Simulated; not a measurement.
Values are calculated unless marked as measured or tabulated.
All-electron atom: U IV in [Rn] 5f3.

Level of theory: Dirac Kohn-Sham, BLYP, spin-unpolarised, spherical densities, finite nucleus; open shells fill j = l - 1/2 first; Fermi nuclear charge, rms radius 5.8571 fm (a radial shooting solver on a logarithmic mesh with Libxc functionals).

Energy parts (eV):
total: -763683.50
kinetic: 933826.14
electron-nucleus: -1967406.53
Hartree: 282933.97
exchange-correlation: -13037.08

Orbitals (lengths in bohr, moments of r in powers of bohr; <r^-3> diverges for s and p1/2):
orbital,occ.,eigenvalue (eV),<r>,<r^-3>,small-component weight
1s1/2,2,-115677.2,0.01366,-,1.27e-01
2s1/2,2,-21624.25,0.05655,-,3.00e-02
2p1/2,2,-20876.03,0.04576,-,3.02e-02
2p3/2,4,-17048.40,0.05599,35340,2.55e-02
3s1/2,2,-5474.868,0.1472,-,1.03e-02
3p1/2,2,-5129.389,0.1382,-,1.03e-02
3p3/2,4,-4247.575,0.1566,8764,8.89e-03
3d3/2,4,-3691.561,0.1351,1560,8.79e-03
3d5/2,6,-3512.569,0.1405,1200,8.44e-03
4s1/2,2,-1410.864,0.3201,-,3.73e-03
4p1/2,2,-1254.214,0.3183,-,3.64e-03
4p3/2,4,-1024.318,0.3549,2310,3.11e-03
4d3/2,4,-772.4364,0.3517,385.5,2.90e-03
4d5/2,6,-730.1412,0.3626,288.7,2.77e-03
4f5/2,6,-399.1381,0.3521,71.16,2.43e-03
4f7/2,8,-388.1219,0.3575,66.60,2.38e-03
5s1/2,2,-330.3393,0.6680,-,1.20e-03
5p1/2,2,-269.3819,0.6949,-,1.11e-03
5p3/2,4,-214.9872,0.7742,544.4,9.24e-04
5d3/2,4,-125.3356,0.8686,74.79,7.31e-04
5d5/2,6,-117.2779,0.8968,55.21,6.91e-04
6s1/2,2,-69.7168,1.470,-,2.93e-04
6p1/2,2,-51.9811,1.635,-,2.36e-04
6p3/2,4,-42.8512,1.853,88.55,1.84e-04
5f5/2,3,-25.6446,1.409,5.937,3.05e-04
5f7/2,0,-24.7774,1.444,5.411,2.92e-04
6d3/2,0,-22.6316,2.538,7.446,9.55e-05
7s1/2,0,-21.9851,3.303,-,6.44e-05
6d5/2,0,-21.8383,2.623,5.446,8.94e-05
7p1/2,0,-17.5096,3.762,-,5.16e-05
7p3/2,0,-15.7230,4.119,18.51,4.54e-05

The highest occupied level is 5f5/2 at -25.645 eV. The electron density at the nucleus is 6.137e+06 e/bohr^3. Summed over all electrons, <r^2> = 52.16 bohr^2, which gives a Langevin (diamagnetic) susceptibility term of -41.3 x 10^-6 cm^3/mol. The density falls to 0.001 e/bohr^3 at r = 3.63 bohr.

Cost: the calculation behind this took 0.31 s (wall time) on one thread (processor not recorded).
